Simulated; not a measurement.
All-electron atom: the americium ion Am32+ in [Kr] 4d10 4f13 5s2 5p1 6s1 (not the ground configuration).

All-electron calculation, Dirac Kohn-Sham, XLYP, spin-unpolarised, spherical densities, finite nucleus; open shells are shared between the two j in proportion to 2j + 1; Fermi nuclear charge, rms radius 5.9048 fm. Program: a radial shooting solver on a logarithmic mesh with Libxc functionals.

Energy parts (eV):
total: -816582.17
kinetic: 1019394.97
electron-nucleus: -2060608.41
Hartree: 237441.72
exchange-correlation: -12810.45

Orbitals (lengths in bohr, moments of r in powers of bohr; r(max) is where P^2 peaks):
orbital,occ.,eigenvalue (eV),<r^2>,r(max)
1s1/2,2,-126113.2,0.0002391,0.007663
2s1/2,2,-24660.17,0.003500,0.04621
2p1/2,2,-23873.24,0.002390,0.03265
2p3/2,4,-19374.65,0.003549,0.04197
3s1/2,2,-7016.222,0.02260,0.1305
3p1/2,2,-6651.767,0.02020,0.1205
3p3/2,4,-5602.653,0.02622,0.1389
3d3/2,4,-5022.403,0.01957,0.1065
3d5/2,6,-4812.895,0.02116,0.1113
4s1/2,2,-2508.782,0.1020,0.2885
4p1/2,2,-2341.243,0.1009,0.2838
4p3/2,4,-2054.730,0.1256,0.3182
4d3/2,4,-1787.289,0.1221,0.3044
4d5/2,6,-1733.999,0.1295,0.3140
4f5/2,5.57143,-1384.321,0.1156,0.2623
4f7/2,7.42857,-1369.470,0.1188,0.2663
5s1/2,2,-1198.161,0.3674,0.5686
5p1/2,0.333333,-1125.062,0.3814,0.5768
5p3/2,0.666667,-1032.006,0.4511,0.6326
5d3/2,0,-917.0440,0.4850,0.6507
5d5/2,0,-899.6366,0.5051,0.6658
6s1/2,1,-709.6645,0.9978,0.9808
6p1/2,0,-673.7594,1.049,1.005
6p3/2,0,-631.2539,1.197,1.080

The highest occupied level is 6s1/2 at -709.66 eV. The configuration is held as typed, so some empty levels lie below it. The density falls to 0.001 e/bohr^3 at r = 1.72 bohr. The electron density at the nucleus is 7.895e+06 e/bohr^3.

The run behind this took 0.19 s of wall time on one thread (processor not recorded).
